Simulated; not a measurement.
Results of a calculation; reference values are marked as such.
All-electron atom: the neptunium ion Np50+ in [Kr] 4d7 (the NIST ground configuration).

Level of theory: scalar-relativistic Kohn-Sham, PBE, spin-unpolarised, spherical densities, point nucleus (a radial shooting solver on a logarithmic mesh with Libxc functionals).

Energy parts (eV):
| part | energy |
|---|---|
| total | -734970.80 |
| kinetic | 878195.68 |
| electron-nucleus | -1755150.81 |
| Hartree | 152277.21 |
| exchange-correlation | -10292.88 |

Orbitals (lengths in bohr, moments of r in powers of bohr; <r^-3> diverges for s and p1/2; r(90%) holds 90 % of the orbital's charge):
orbital,occ.,eigenvalue (eV),r(90%),<r^2>,<r^-3>
1s,2,-121719.8,0.0249,0.0002532,-
2s,2,-24874.48,0.0880,0.003778,-
2p,6,-21000.44,0.0862,0.003402,49800
3s,2,-8107.060,0.212,0.02381,-
3p,6,-7028.561,0.221,0.02548,12420
3d,10,-6132.412,0.207,0.02108,1366
4s,2,-3630.681,0.416,0.09685,-
4p,6,-3242.512,0.441,0.1081,4039
4d,7,-2888.268,0.449,0.1086,435.8

The highest occupied level is 4d at -2888.3 eV. The density falls to 0.001 e/bohr^3 at r = 0.87 bohr. For comparison, the ionisation energy in NIST's Atomic Spectra Database is 2894 eV (theoretical). In exact Kohn-Sham theory the highest level is minus the ionisation energy; the functional's error, spin-orbit coupling or QED terms that a run lacks, the filling of open shells and the uncertainty of a tabulated value can all part the two.

Beside tabulated values, note that spin-unpolarised runs miss the spin-polarisation part of the exchange energy of open shells, and scalar-relativistic runs lack spin-orbit coupling.

The calculation behind this needed 0.11 s of wall time on one thread (processor not recorded).
